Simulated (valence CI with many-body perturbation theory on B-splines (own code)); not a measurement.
Forbidden lines of Ra¹⁶⁺

Level of theory: valence CI with perturbative core correlation (CI+MBPT): four valence electrons over a frozen Dirac-Fock core [Xe] 4f14, radial functions for each j: 9 s, 9 p, 10 d, 8 f, 5 g, 3 h, 1 i, with the one-electron correlation potential Σ1 (screened to all orders), the two-electron term Σ2, the three-electron term Σ3, Breit, model QED; selected single and double excitations, second order for the rest (own B-spline code, finite nucleus).

No measured levels were compared; by estimate terms of the open shell hold to 2 to 4 % of their energy, and close levels can change places. The list stops below the first excitations out of the core. Only levels of the ground parity were solved; by the run's estimate the other parity begins above the list, which can be wrong where configurations are misplaced.

Lines 51 to 100 of 120 in falling wavelength, among levels below 531760 cm⁻¹, chosen from the decays that carry over 1 % of a level's rate. Wavelengths and rates use the calculated energies, so an error of 3000 cm⁻¹ moves a line at 1683 Å by 5.1 % and its rate by three times that or more. Electric multipoles are in the length gauge, E1 and E2 with the static RPA response of the core. Weak lines are less certain than strong ones. Lines between different terms over intervals too small for the method are left out, as are lines whose strength nearly cancels. The highest levels of a list are the least certain.

Levels are named by their leading jj configuration (3d3/2^4 stands for four electrons in 3d with j = 3/2), which in mixed levels can hold well under half, so a name can repeat and another be missing. Letters in brackets count levels of one name in rising energy.

```
λ vac (Å)                      Upper                      Lower  Type   A (s⁻¹)  Branch %
     1687    (5d3/2 5d5/2^3) J=3 [c]  (5d3/2^2 5d5/2^2) J=4 [c]    M1  1.39e+03      35.9
     1683        (5d3/2 5d5/2^3) J=5      (5d3/2^2 5d5/2^2) J=5    M1  1.01e+03      29.1
     1673    (5d3/2 5d5/2^3) J=4 [a]  (5d3/2^2 5d5/2^2) J=3 [a]    M1  1.51e+03      27.1
     1666    (5d3/2 5d5/2^3) J=2 [a]  (5d3/2^2 5d5/2^2) J=3 [b]    M1  1.78e+03      26.8
     1655  (5d3/2^2 5d5/2^2) J=2 [b]        (5d3/2^3 5d5/2) J=3    M1  9.49e+00       1.2
     1644        (5d3/2^3 5d5/2) J=2              (5d3/2^4) J=0    E2  3.34e+00       2.0
     1637    (5d3/2 5d5/2^3) J=3 [a]  (5d3/2^2 5d5/2^2) J=2 [a]    M1  3.86e+03      52.3
     1632  (5d3/2^2 5d5/2^2) J=2 [d]  (5d3/2^2 5d5/2^2) J=3 [a]    M1  2.66e+01       4.1
     1627    (5d3/2 5d5/2^3) J=3 [b]  (5d3/2^2 5d5/2^2) J=2 [b]    M1  8.35e+02      17.6
     1621        (5d3/2 5d5/2^3) J=6      (5d3/2^2 5d5/2^2) J=5    M1  1.74e+03      55.5
     1620  (5d3/2^2 5d5/2^2) J=2 [a]        (5d3/2^3 5d5/2) J=1    M1  3.67e+03      80.6
     1608    (5d3/2 5d5/2^3) J=4 [a]  (5d3/2^2 5d5/2^2) J=4 [a]    M1  3.71e+03      66.6
     1596    (5d3/2 5d5/2^3) J=1 [b]  (5d3/2^2 5d5/2^2) J=2 [c]    M1  1.54e+03      25.0
     1596    (5d3/2 5d5/2^3) J=4 [b]  (5d3/2^2 5d5/2^2) J=4 [c]    M1  1.55e+03      26.9
     1594    (5d3/2 5d5/2^3) J=3 [c]  (5d3/2^2 5d5/2^2) J=2 [c]    M1  1.10e+03      28.5
     1592    (5d3/2 5d5/2^3) J=3 [b]  (5d3/2^2 5d5/2^2) J=4 [b]    M1  5.97e+02      12.6
     1589    (5d3/2 5d5/2^3) J=3 [b]  (5d3/2^2 5d5/2^2) J=3 [b]    M1  1.72e+03      36.3
     1585        (5d3/2 5d5/2^3) J=0      (5d3/2^2 5d5/2^2) J=1    M1  2.94e+03      70.7
     1567  (5d3/2^2 5d5/2^2) J=3 [b]        (5d3/2^3 5d5/2) J=4    M1  1.59e+03      79.8
     1565  (5d3/2^2 5d5/2^2) J=2 [d]  (5d3/2^2 5d5/2^2) J=2 [a]    M1  1.86e+01       2.9
     1564  (5d3/2^2 5d5/2^2) J=4 [b]        (5d3/2^3 5d5/2) J=4    M1  2.78e+01       4.6
     1529  (5d3/2^2 5d5/2^2) J=3 [b]        (5d3/2^3 5d5/2) J=2    M1  8.81e+01       4.4
     1496  (5d3/2^2 5d5/2^2) J=2 [b]        (5d3/2^3 5d5/2) J=2    M1  4.91e+02      59.8
     1472    (5d3/2 5d5/2^3) J=2 [a]      (5d3/2^2 5d5/2^2) J=1    M1  1.04e+03      15.7
     1459    (5d3/2 5d5/2^3) J=1 [a]  (5d3/2^2 5d5/2^2) J=2 [a]    M1  3.52e+03      36.0
     1439        (5d3/2 5d5/2^3) J=5  (5d3/2^2 5d5/2^2) J=4 [a]    M1  5.33e+02      15.4
     1423    (5d3/2 5d5/2^3) J=2 [b]  (5d3/2^2 5d5/2^2) J=2 [c]    M1  1.57e+03      32.6
     1376    (5d3/2 5d5/2^3) J=1 [a]  (5d3/2^2 5d5/2^2) J=0 [a]    M1  3.64e+03      37.3
     1261  (5d3/2^2 5d5/2^2) J=2 [c]        (5d3/2^3 5d5/2) J=3    M1  3.74e+03      75.2
     1256    (5d3/2 5d5/2^3) J=2 [a]  (5d3/2^2 5d5/2^2) J=3 [a]    M1  1.92e+03      28.9
     1227    (5d3/2 5d5/2^3) J=1 [b]  (5d3/2^2 5d5/2^2) J=2 [b]    M1  1.51e+02       2.5
     1212    (5d3/2 5d5/2^3) J=3 [b]  (5d3/2^2 5d5/2^2) J=3 [a]    M1  5.70e+02      12.0
     1209  (5d3/2^2 5d5/2^2) J=4 [c]        (5d3/2^3 5d5/2) J=3    M1  1.10e+03      46.5
     1206    (5d3/2 5d5/2^3) J=3 [c]  (5d3/2^2 5d5/2^2) J=4 [b]    M1  1.63e+02       4.2
     1177    (5d3/2 5d5/2^3) J=3 [b]  (5d3/2^2 5d5/2^2) J=4 [a]    M1  6.92e+02      14.6
     1174    (5d3/2 5d5/2^3) J=3 [b]  (5d3/2^2 5d5/2^2) J=2 [a]    M1  1.11e+02       2.3
     1171  (5d3/2^2 5d5/2^2) J=2 [b]        (5d3/2^3 5d5/2) J=1    M1  2.16e+02      26.2
     1167  (5d3/2^2 5d5/2^2) J=2 [c]        (5d3/2^3 5d5/2) J=2    M1  9.97e+02      20.0
     1157    (5d3/2 5d5/2^3) J=4 [b]  (5d3/2^2 5d5/2^2) J=3 [b]    M1  1.34e+03      23.2
     1126  (5d3/2^2 5d5/2^2) J=0 [b]      (5d3/2^2 5d5/2^2) J=1    M1  1.84e+03      61.6
     1122    (5d3/2 5d5/2^3) J=2 [b]  (5d3/2^2 5d5/2^2) J=2 [b]    M1  1.63e+02       3.4
     1104    (5d3/2 5d5/2^3) J=2 [b]  (5d3/2^2 5d5/2^2) J=3 [b]    M1  5.02e+02      10.4
     1101    (5d3/2 5d5/2^3) J=1 [b]      (5d3/2^2 5d5/2^2) J=1    M1  7.82e+02      12.7
     1022    (5d3/2 5d5/2^3) J=3 [a]        (5d3/2^3 5d5/2) J=3    M1  7.70e+01       1.0
     1017    (5d3/2 5d5/2^3) J=4 [b]      (5d3/2^2 5d5/2^2) J=5    M1  2.00e+03      34.7
     1016    (5d3/2 5d5/2^3) J=2 [b]      (5d3/2^2 5d5/2^2) J=1    M1  8.53e+02      17.7
     1008    (5d3/2 5d5/2^3) J=4 [a]        (5d3/2^3 5d5/2) J=3    M1  6.30e+01       1.1
    993.3  (5d3/2^2 5d5/2^2) J=2 [d]        (5d3/2^3 5d5/2) J=3    E2  2.70e+01       4.2
    993.3  (5d3/2^2 5d5/2^2) J=2 [d]        (5d3/2^3 5d5/2) J=3    M1  2.20e+01       3.4
    974.6    (5d3/2 5d5/2^3) J=3 [c]  (5d3/2^2 5d5/2^2) J=3 [a]    M1  4.26e+02      11.0
```

Timing: the run behind this took 3.1 min of wall time on one thread of Arm Neoverse V1. The host was shared with other jobs, which can slow a run.
